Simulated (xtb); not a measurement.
C3H9O4Si, charge -1, singlet, from a rough starting geometry (a state made from the parent by changing its charge); GFN2-xTB (xtb).

Here is a job for xtb.
```
$ xtb mol.xyz --gfn 2 --chrg -1 --opt vtight --json

# file mol.xyz
17

C     -0.31289628     1.97774599     0.12798346
O     -0.05160324     1.00294629    -0.86070958
Si     0.12795029    -0.61322963    -0.45919393
O      0.39462786    -1.45351652    -1.70779760
O     -1.14729067    -0.95983058     0.62208549
C     -2.43199669    -1.04566450    -0.05244808
O      1.32995290    -0.56837555     0.77557173
C      2.55401952    -0.51960761     0.36425876
H     -0.42359869     2.97652968    -0.33015403
H     -1.16141522     1.75750258     0.72230074
H      0.57663755     2.01160821     0.80777840
H     -2.58650249    -0.20679482    -0.64122523
H     -2.41962791    -1.86088819    -0.66997152
H     -3.20048959    -1.07239799     0.68488206
H      3.21804377    -0.69564836     1.12188683
H      2.84904411     0.48396467    -0.12249352
H      2.88141851    -1.26984687    -0.46377379
```

The log (banner, timings and long lists left out):

```
   ID    Z sym.   atoms
    1    6 C      1, 6, 8
    2    8 O      2, 4, 5, 7
    3   14 Si     3
    4    1 H      9-17

           -------------------------------------------------
          |                Calculation Setup                |
           -------------------------------------------------

           -------------------------------------------------
          |                 G F N 2 - x T B                 |
           -------------------------------------------------

          ...................................................
          :                      SETUP                      :
          :.................................................:
          :  # basis functions                  47          :
          :  # atomic orbitals                  46          :
          :  # shells                           26          :
          :  # electrons                        50          :
          :  max. iterations                   250          :
          :  Hamiltonian                  GFN2-xTB          :
          :  restarted?                      false          :
          :  GBSA solvation                  false          :
          :  PC potential                    false          :
          :  electronic temp.          300.0000000     K    :
          :  accuracy                    1.0000000          :
          :  -> integral cutoff          0.2500000E+02      :
          :  -> integral neglect         0.1000000E-07      :
          :  -> SCF convergence          0.1000000E-05 Eh   :
          :  -> wf. convergence          0.1000000E-03 e    :
          :  Broyden damping             0.4000000          :
          :  net charge                         -1          :
          :  unpaired electrons                  0          :
          ...................................................

 iter      E             dE          RMSdq      gap      omega  full diag
   1    -29.4741541 -0.294742E+02  0.868E+00    9.86       0.0  T
   2    -29.6129762 -0.138822E+00  0.649E+00    8.58       1.0  T
   3    -29.6144334 -0.145722E-02  0.331E+00    9.04       1.0  T
   4    -29.6062437  0.818967E-02  0.159E+00    8.30       1.0  T
   5    -29.6223598 -0.161161E-01  0.601E-01    8.84       1.0  T
   6    -29.6223393  0.205321E-04  0.193E-01    8.92       1.0  T
   7    -29.6224865 -0.147162E-03  0.566E-02    8.87       1.0  T
   8    -29.6224895 -0.303344E-05  0.224E-02    8.86       1.1  T
[...]
 * total energy  :   -29.3922016 Eh     change       -0.2223580E-05 Eh
 * total energy  :   -29.3922028 Eh     change       -0.1160565E-05 Eh
 * total energy  :   -29.3922040 Eh     change       -0.1154871E-05 Eh
 * total energy  :   -29.3922051 Eh     change       -0.1104604E-05 Eh
 * total energy  :   -29.3922063 Eh     change       -0.1216563E-05 Eh
 * total energy  :   -29.3922076 Eh     change       -0.1302846E-05 Eh
 * total energy  :   -29.3922079 Eh     change       -0.3643199E-06 Eh
 * total energy  :   -29.3922082 Eh     change       -0.2813005E-06 Eh
 * total energy  :   -29.3922084 Eh     change       -0.1523017E-06 Eh
 * total energy  :   -29.3922085 Eh     change       -0.1154216E-06 Eh
 * total energy  :   -29.3922086 Eh     change       -0.1066388E-06 Eh
 * total energy  :   -29.3922087 Eh     change       -0.7644311E-07 Eh
   *** GEOMETRY OPTIMIZATION CONVERGED AFTER 27 ITERATIONS ***
         :: total energy             -29.392208672000 Eh    ::
[...]

Wiberg/Mayer (AO) data.
largest (>0.10) Wiberg bond orders for each atom

 ---------------------------------------------------------------------------
     #   Z sym  total        # sym  WBO       # sym  WBO       # sym  WBO
 ---------------------------------------------------------------------------
     1   6 C    3.976 --     2 O    1.038    10 H    0.981    11 H    0.981
                             9 H    0.981
     2   8 O    2.099 --     1 C    1.038     3 Si   0.885
     3  14 Si   4.363 --     4 O    1.851     2 O    0.885     7 O    0.864
                             5 O    0.864
     4   8 O    2.024 --     3 Si   1.851
     5   8 O    2.098 --     6 C    1.056     3 Si   0.864
     6   6 C    3.975 --     5 O    1.056    13 H    0.989    12 H    0.986
                            14 H    0.980
     7   8 O    2.098 --     8 C    1.056     3 Si   0.864
     8   6 C    3.975 --     7 O    1.056    17 H    0.990    16 H    0.986
                            15 H    0.980
     9   1 H    1.000 --     1 C    0.981
    10   1 H    1.000 --     1 C    0.981
    11   1 H    1.000 --     1 C    0.981
    12   1 H    1.000 --     6 C    0.986
    13   1 H    1.000 --     6 C    0.989
    14   1 H    1.000 --     6 C    0.980
    15   1 H    1.000 --     8 C    0.980
    16   1 H    1.000 --     8 C    0.986
    17   1 H    1.000 --     8 C    0.990
 ---------------------------------------------------------------------------

Topologies differ in total number of bonds
Writing topology from bond orders to xtbtopo.mol

molecular dipole:
                 x           y           z       tot (Debye)
 q only:       -0.233       1.294       0.879
   full:       -0.342       1.849       1.487       6.094
molecular quadrupole (traceless):
                xx          xy          yy          xz          yz          zz
 q only:        4.104       0.717      -0.456       0.840      -1.992      -3.648
  q+dip:        4.667       0.933      -0.063       1.222      -4.137      -4.604
   full:        8.712       1.541      -1.140       1.792      -4.504      -7.572

optimized geometry written to: xtbopt.xyz

           -------------------------------------------------
          | TOTAL ENERGY              -29.392208672000 Eh   |
          | GRADIENT NORM               0.000077676793 Eh/α |
          | HOMO-LUMO GAP               9.104730994320 eV   |
           -------------------------------------------------

normal termination of xtb
```
